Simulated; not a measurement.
Values are calculated unless marked as measured or tabulated.
The radium ion Ra26+, configuration [Kr] 4d10 4f14 5s1 7d1 (not the ground configuration). Code: a radial shooting solver on a logarithmic mesh with Libxc functionals. Model: scalar-relativistic Kohn-Sham, r2SCAN, spin-polarised, spherical densities, finite nucleus; open shells are filled with parallel spins first (spin-orbit coupling, left out, can overturn this in heavy ions); meta-GGA in the generalised Kohn-Sham scheme; Fermi nuclear charge, rms radius 5.7211 fm.

Normalised radial functions P(r) = r R(r), r in bohr:

r,4d up,4f up
0.001373,0.0001,0.0000
0.002131,0.0003,0.0000
0.003309,0.0011,0.0000
0.005138,0.0036,0.0000
0.007914,0.0110,0.0001
0.01229,0.0337,0.0006
0.01908,0.0975,0.0030
0.02963,0.2560,0.0134
0.046,0.5732,0.0545
0.07142,0.9853,0.1916
0.1109,1.0283,0.5460
0.1722,0.0274,1.1611
0.2674,-1.4957,1.6837
0.4151,-1.6905,1.4913
0.6395,-0.6757,0.7070
0.9929,-0.0746,0.1262
1.542,-0.0012,0.0047
2.394,0.0000,0.0000
3.717,0.0000,0.0000
5.771,0.0000,0.0000

4d up: eigenvalue -1268.9 eV, 1 radial node at r = 0.174 bohr, <r> = 0.377 bohr, 90 % of the charge inside 0.555 bohr. 4f up: eigenvalue -943.10 eV, 0 radial nodes, <r> = 0.371 bohr, 90 % of the charge inside 0.571 bohr.

Timing: the calculation behind this took 0.22 s of wall time on one thread (processor not recorded).
